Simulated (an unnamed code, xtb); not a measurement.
Final energies of SiH2(Me)2 (drawn as C[SiH2]C), multiplicity 1 in kcal/mol relative to the start "every atom displaced at random, sigma 0.10 A", each level at its own relaxed geometry (xtb for GFN2-xTB, else the unnamed code in def2-TZVP; correlated levels with the program's default frozen cores; the unnamed code runs restricted). An optimiser finds the nearest stationary point, so a lower structure may exist.

MP2 started from a stationary point reached with PBE0/def2-TZVP, and so inherits that basin.

The structure taken as zero, at frozen-core MP2/def2-TZVP:

```xyz
11

Si     0.0287    -0.5521    -0.4828
C      1.4626     0.5894    -0.0899
C     -1.4882    -0.0974     0.5202
H      0.4157    -1.9535    -0.1885
H     -0.2900    -0.4678    -1.9291
H      1.2071     1.6266    -0.3159
H      2.3477     0.3272    -0.6723
H      1.7273     0.5313     0.9678
H     -2.3252    -0.7603     0.2936
H     -1.8031     0.9260     0.3067
H     -1.2828    -0.1697     1.5901
```
Charge 0, spin multiplicity 1.

| start | ends at MP2 as | GFN2-xTB | PBE | PBE0 | MP2 |
|---|---|---|---|---|---|
| every atom displaced at random, sigma 0.10 A | same bonds (C2v) | 0.0 | 0.0 | 0.0 | 0.0 |
| positions of Si1 and C3 exchanged | CC[SiH3] (Cs) | -3.3 | 12.5 | 12.6 | 12.6 |
